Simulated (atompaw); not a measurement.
Before and after: PAW (atompaw) potential for Bk

```
Element                 : Bk
Generator               : atompaw 4.2.0.5
Type                    : PAW
Functional              : PBEsol
Relativity              : scalar-relativistic
Frozen core             : [Xe] 4f14 5d10
Valence charge          : 19
Reference configuration : 5f9 6s2 6p6 6d0 7s1.75 7p0.25
Partial waves           : 6s (bound): rc 2.25 bohr; 7s (bound): rc 2.50 bohr; 6p (bound): rc 2.95 bohr; 7p (bound): rc 2.50 bohr; 6d (bound, empty): rc 3.00 bohr; 6d channel at 0.25 Ry: rc 3.00 bohr; 5f (bound): rc 1.70 bohr; 5f channel at 1 Ry: rc 1.70 bohr
Local potential         : ultrasoft scheme with l = 4 at -0.5 Ry, radius 2.85 bohr
Core correction         : smooth core density matched at 2.55 bohr
Augmentation charge     : sinc compensation charge, radius 2.35 bohr; PAW radius 3.00 bohr; waves and projectors: custom polynom vanderbiltortho
```

Change: all radii scaled by about 1.04 (s 2.34, p 3.08, d 3.12, f 1.78 bohr); local potential ultrasoft scheme with l = 4 at -0.5 Ry, radius 2.98 bohr; augmentation sinc compensation charge, radius 2.44 bohr; PAW radius 3.12 bohr; waves and projectors: custom polynom vanderbiltortho; core correction smooth core density matched at 2.66 bohr.

Cutoffs: the cutoffs (Ry, on a coarse ladder) from which the occupation-weighted sum of valence levels, in a spherical-Bessel basis at the reference potential, stays within 10 and 1 mRy of its value at 400 Ry; they do not see the model core or the augmentation charge, which bear on the density cutoff.

**Question.** What does the change do?

**Answer.** The potential gets softer (70 Ry and 110 Ry → 60 Ry and 100 Ry); neither file shows a bound ghost. A larger radius leaves more room for a smooth pseudo-wave, so fewer plane waves are needed.

| quantity | base | changed |
| --- | --- | --- |
| cutoff, loose | 70 Ry | 60 Ry |
| cutoff, tight | 110 Ry | 100 Ry |
| loose cutoff by channel (10 mRy a level) | s 10 Ry, p 8 Ry, f 40 Ry | s 8 Ry, p 6 Ry, f 35 Ry |
| bound ghosts | none | none |
| lowest overlap eigenvalue by channel | s 0.66, p 0.87, d 0.96, f 0.97 | s 0.70, p 0.95, d 0.96, f 0.97 |

 The cutoffs see the waves, projectors and local potential, not the compensation charge or the core.

Time and hardware: of two timed runs behind this, the shorter took 27 s of wall time and the longer 30 s, on one thread (processor not recorded).
